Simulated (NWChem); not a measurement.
System: Ga₂H₆; SMILES of its parts [GaH3].[GaH3]

The following NWChem deck was run.

```
start job
memory heap 200 mb stack 900 mb global 1100 mb
geometry units angstroms noautoz
  Ga     1.296528     0.027351     0.003467
  Ga    -1.296528    -0.027351     0.003467
  H     -0.024844     1.181454     0.007446
  H      1.953029     0.040821     1.413730
  H      1.943512     0.040772    -1.411240
  H      0.024844    -1.181454     0.007446
  H     -1.953029    -0.040821     1.413730
  H     -1.943512    -0.040772    -1.411240
end
basis spherical
  * library def2-svp
end
dft
  xc pbe0
  iterations 200
  convergence diis 3
end
task dft gradient
```

Excerpt of the output:

```
             Northwest Computational Chemistry Package (NWChem) 7.3.0
             --------------------------------------------------------

 C2V symmetry detected

                             Geometry "geometry" -> ""
                             -------------------------

 Output coordinates in angstroms (scale by  1.889725989 to convert to a.u.)

  No.       Tag          Charge          X              Y              Z
 ---- ---------------- ---------- -------------- -------------- --------------
    1 Ga                  31.0000     1.29681646     0.00000000     0.00001368
    2 Ga                  31.0000    -1.29681646     0.00000000     0.00001368
    3 H                    1.0000     0.00000000     1.18171518     0.00399268
    4 H                    1.0000     1.95345553     0.00000000     1.41027668
    5 H                    1.0000     1.94393961     0.00000000    -1.41469332
    6 H                    1.0000     0.00000000    -1.18171518     0.00399268
    7 H                    1.0000    -1.95345553     0.00000000     1.41027668
    8 H                    1.0000    -1.94393961     0.00000000    -1.41469332

 Effective nuclear repulsion energy (a.u.)     296.8598442670

      Symmetry information
      --------------------

 Group name             C2v
 Group number             16
 Group order               4
 No. of unique centers     4

                                 NWChem DFT Module
                                 -----------------

 Summary of "ao basis" -> "ao basis" (spherical)
 ------------------------------------------------------------------------------
       Tag                 Description            Shells   Functions and Types
 ---------------- ------------------------------  ------  ---------------------
 Ga                         def2-svp                12       32   5s4p3d
 H                          def2-svp                 3        5   2s1p

      Symmetry analysis of basis
      --------------------------

        a1         34
        a2         13
        b1         31
        b2         16

            General Information
            -------------------
          SCF calculation type: DFT
          Wavefunction type:  closed shell.
          No. of atoms     :     8
          No. of electrons :    68
           Alpha electrons :    34
            Beta electrons :    34
          Charge           :     0
          Spin multiplicity:     1
          Use of symmetry is: on ; symmetry adaption is: on
          Maximum number of iterations: 200
          AO basis - number of functions:    94
                     number of shells:    42
          Convergence on energy requested:  1.00D-06
          Convergence on density requested:  1.00D-05
          Convergence on gradient requested:  5.00D-04

              XC Information
              --------------
                         PBE0 Method XC Functional
                     Hartree-Fock (Exact) Exchange  0.250
          PerdewBurkeErnzerhof Exchange Functional  0.750
            Perdew 1991 LDA Correlation Functional  1.000 local
           PerdewBurkeErnz. Correlation Functional  1.000 non-local

             Grid Information
             ----------------
          Grid used for XC integration:  medium
          Radial quadrature: Mura-Knowles
          Angular quadrature: Lebedev.
          Tag              B.-S. Rad. Rad. Pts. Rad. Cut. Ang. Pts.
          ---              ---------- --------- --------- ---------
          Ga                  1.30      112          11.0       590
          H                   0.35       45          12.0       434
          Grid pruning is: on
          Number of quadrature shells:   247
          Spatial weights used:  Erf1

      Superposition of Atomic Density Guess
      -------------------------------------

 Sum of atomic energies:       -3848.94739617

      Non-variational initial energy
      ------------------------------

 Total energy =   -3849.636770
 1-e energy   =   -5964.150254
 2-e energy   =    1817.653640
 HOMO         =      -0.353522
 LUMO         =       0.013533

      Symmetry analysis of molecular orbitals - initial
      -------------------------------------------------

  Numbering of irreducible representations:

     1 a1          2 a2          3 b1          4 b2

  Orbital symmetries:

     1 b1          2 a1          3 a1          4 b1          5 b1
     6 a1          7 b1          8 a1          9 b2         10 a2
    11 a1         12 b1         13 a1         14 b1         15 a1
    16 b1         17 b2         18 a2         19 a1         20 a1
    21 b2         22 b1         23 b1         24 a1         25 b2
    26 a2         27 a2         28 b1         29 a1         30 b1
    31 a1         32 b2         33 a1         34 b1         35 a2
    36 b1         37 a1         38 b2         39 a1         40 b1
    41 a1         42 a1         43 b1         44 b1

   convergence    iter        energy       DeltaE   RMS-Dens  Diis-err
 ---------------- ----- ----------------- --------- --------- ---------
 d= 0,ls=0.0,diis     1  -3852.2429461944 -4.15D+03  6.33D-03  1.45D-01
  Resetting Diis
 d= 0,ls=0.0,diis     2  -3852.2680716927 -2.51D-02  1.41D-03  2.64D-02
 d= 0,ls=0.0,diis     3  -3852.2704106955 -2.34D-03  4.29D-04  3.53D-03
 d= 0,ls=0.0,diis     4  -3852.2704224611 -1.18D-05  2.03D-04  4.57D-03
 d= 0,ls=0.0,diis     5  -3852.2706498808 -2.27D-04  5.27D-05  2.18D-05
 d= 0,ls=0.0,diis     6  -3852.2706536728 -3.79D-06  4.37D-06  5.03D-07
 d= 0,ls=0.0,diis     7  -3852.2706537132 -4.04D-08  4.92D-07  2.45D-09

         Total DFT energy =    -3852.270653713239
      One electron energy =    -5962.947847388388
           Coulomb energy =     1965.616458154160
    Exchange-Corr. energy =     -151.799108746014
 Nuclear repulsion energy =      296.859844267004

 Numeric. integr. density =       67.999996985781

                  Occupations of the irreducible representations
                  ----------------------------------------------

                     irrep           alpha         beta
                     --------     --------     --------
                     a1               13.0         13.0
                     a2                4.0          4.0
                     b1               12.0         12.0
                     b2                5.0          5.0

                       DFT Final Molecular Orbital Analysis
                       ------------------------------------

 Vector   32  Occ=2.000000D+00  E=-3.391715D-01  Symmetry=a1
              MO Center= -1.4D-13,  1.3D-16,  3.6D-03, r^2= 5.5D+00
   Bfn.  Coefficient  Atom+Function         Bfn.  Coefficient  Atom+Function
  ----- ------------  ---------------      ----- ------------  ---------------
    14      0.233854  1 Ga pz                46      0.233854  2 Ga pz
    70      0.219519  4 H  s                 85      0.219519  7 H  s
    75     -0.218389  5 H  s                 90     -0.218389  8 H  s
    11     -0.135678  1 Ga pz                43     -0.135678  2 Ga pz
    71      0.127990  4 H  s                 86      0.127990  7 H  s

 Vector   33  Occ=2.000000D+00  E=-3.355548D-01  Symmetry=a1
              MO Center=  3.9D-14,  2.1D-14, -4.9D-03, r^2= 5.0D+00
   Bfn.  Coefficient  Atom+Function         Bfn.  Coefficient  Atom+Function
  ----- ------------  ---------------      ----- ------------  ---------------
    12      0.231069  1 Ga px                44     -0.231069  2 Ga px
    65     -0.187962  3 H  s                 80     -0.187962  6 H  s
    75      0.178083  5 H  s                 90      0.178083  8 H  s
    70      0.176981  4 H  s                 85      0.176981  7 H  s
     4      0.134266  1 Ga s                 36      0.134266  2 Ga s

 Vector   34  Occ=2.000000D+00  E=-3.186145D-01  Symmetry=b1
              MO Center=  1.2D-13, -7.5D-16, -3.8D-03, r^2= 5.8D+00
   Bfn.  Coefficient  Atom+Function         Bfn.  Coefficient  Atom+Function
  ----- ------------  ---------------      ----- ------------  ---------------
    70      0.234139  4 H  s                 75     -0.234625  5 H  s
    85     -0.234139  7 H  s                 90      0.234625  8 H  s
    14      0.222098  1 Ga pz                46     -0.222098  2 Ga pz
    71      0.137962  4 H  s                 76     -0.138244  5 H  s
    86     -0.137962  7 H  s                 91      0.138244  8 H  s

 Vector   35  Occ=0.000000D+00  E=-4.354886D-02  Symmetry=a2
              MO Center= -3.5D-16,  5.5D-18,  3.0D-04, r^2= 5.9D+00
   Bfn.  Coefficient  Atom+Function         Bfn.  Coefficient  Atom+Function
  ----- ------------  ---------------      ----- ------------  ---------------
    16      0.635628  1 Ga py                48     -0.635628  2 Ga py
    13      0.331243  1 Ga py                45     -0.331243  2 Ga py
    10     -0.165883  1 Ga py                42      0.165883  2 Ga py
     7      0.053498  1 Ga py                39     -0.053498  2 Ga py

 Vector   36  Occ=0.000000D+00  E= 1.253915D-02  Symmetry=b1
              MO Center=  1.0D-16, -6.0D-16,  2.5D-03, r^2= 5.7D+00
   Bfn.  Coefficient  Atom+Function         Bfn.  Coefficient  Atom+Function
  ----- ------------  ---------------      ----- ------------  ---------------
     5      1.224602  1 Ga s                 37     -1.224602  2 Ga s
    15     -0.764550  1 Ga px                47     -0.764550  2 Ga px
     4      0.679536  1 Ga s                 36     -0.679536  2 Ga s
    71     -0.414522  4 H  s                 76     -0.414523  5 H  s
    86      0.414522  7 H  s                 91      0.414523  8 H  s

 Vector   37  Occ=0.000000D+00  E= 2.884349D-02  Symmetry=a1
              MO Center= -1.7D-13,  1.1D-14, -1.3D-03, r^2= 7.6D+00
   Bfn.  Coefficient  Atom+Function         Bfn.  Coefficient  Atom+Function
  ----- ------------  ---------------      ----- ------------  ---------------
    15      0.838195  1 Ga px                47     -0.838195  2 Ga px
    66      0.746665  3 H  s                 81      0.746665  6 H  s
    71     -0.429361  4 H  s                 76     -0.427742  5 H  s
    86     -0.429361  7 H  s                 91     -0.427742  8 H  s
     5      0.316251  1 Ga s                 37      0.316251  2 Ga s

     Multipole analysis of the density
     ---------------------------------

     L   x y z        total         alpha         beta         nuclear
     -   - - -        -----         -----         ----         -------
     0   0 0 0     -0.000000    -34.000000    -34.000000     68.000000

     1   1 0 0      0.000000      0.000000      0.000000     -0.000000
     1   0 1 0      0.000000      0.000000      0.000000      0.000000
     1   0 0 1      0.001540      0.000770      0.000770      0.000000

     2   2 0 0    -28.822923   -227.706171   -227.706171    426.589419
     2   1 1 0      0.000000      0.000000      0.000000      0.000000
     2   1 0 1     -0.000000     -0.000000     -0.000000      0.000000
     2   0 2 0    -26.799606    -18.386618    -18.386618      9.973631
     2   0 1 1     -0.000000     -0.000000     -0.000000      0.000000
     2   0 0 2    -30.776073    -29.637488    -29.637488     28.498903

            General Information
            -------------------
          SCF calculation type: DFT
          Wavefunction type:  closed shell.
          No. of atoms     :     8
          No. of electrons :    68
           Alpha electrons :    34
            Beta electrons :    34
          Charge           :     0
          Spin multiplicity:     1
          Use of symmetry is: on ; symmetry adaption is: on
          Maximum number of iterations: 200
          AO basis - number of functions:    94
                     number of shells:    42
          Convergence on energy requested:  1.00D-06
          Convergence on density requested:  1.00D-05
          Convergence on gradient requested:  5.00D-04

              XC Information
              --------------
                         PBE0 Method XC Functional
                     Hartree-Fock (Exact) Exchange  0.250
          PerdewBurkeErnzerhof Exchange Functional  0.750
            Perdew 1991 LDA Correlation Functional  1.000 local
           PerdewBurkeErnz. Correlation Functional  1.000 non-local

             Grid Information
             ----------------
          Grid used for XC integration:  medium
          Radial quadrature: Mura-Knowles
          Angular quadrature: Lebedev.
          Tag              B.-S. Rad. Rad. Pts. Rad. Cut. Ang. Pts.
          ---              ---------- --------- --------- ---------
          Ga                  1.30      112          11.0       590
          H                   0.35       45          12.0       434
          Grid pruning is: on
          Number of quadrature shells:   247
          Spatial weights used:  Erf1

          Convergence Information
          -----------------------
          Convergence aids based upon iterative change in
          total energy or number of iterations.
          Levelshifting, if invoked, occurs when the
          HOMO/LUMO gap drops below (HL_TOL):  1.00D-02
          DIIS, if invoked, will attempt to extrapolate
          using up to (NFOCK):  3 stored Fock matrices.

                    Damping( 0%)  Levelshifting(0.5)       DIIS
                  --------------- ------------------- ---------------
          dE  on:    start            ASAP                start
          dE off:    2 iters        200 iters           200 iters

                            NWChem DFT Gradient Module
                            --------------------------

  charge          =   0.00
  wavefunction    = closed shell

  Using symmetry

                         DFT ENERGY GRADIENTS

    atom               coordinates                        gradient
                 x          y          z           x          y          z
   1 Ga      2.450628   0.000000   0.000026    0.000092   0.000000  -0.000005
   2 Ga     -2.450628   0.000000   0.000026   -0.000092   0.000000  -0.000005
   3 H       0.000000   2.233118   0.007545    0.000000   0.000037   0.000018
   4 H       3.691496   0.000000   2.665036    0.000010   0.000000  -0.000003
   5 H       3.673513   0.000000  -2.673383   -0.000017   0.000000  -0.000011
   6 H       0.000000  -2.233118   0.007545    0.000000  -0.000037   0.000018
   7 H      -3.691496   0.000000   2.665036   -0.000010   0.000000  -0.000003
   8 H      -3.673513   0.000000  -2.673383    0.000017   0.000000  -0.000011
```

Level: PBE0/def2-SVP. The geometry was optimised at PBE0/def2-SVP.
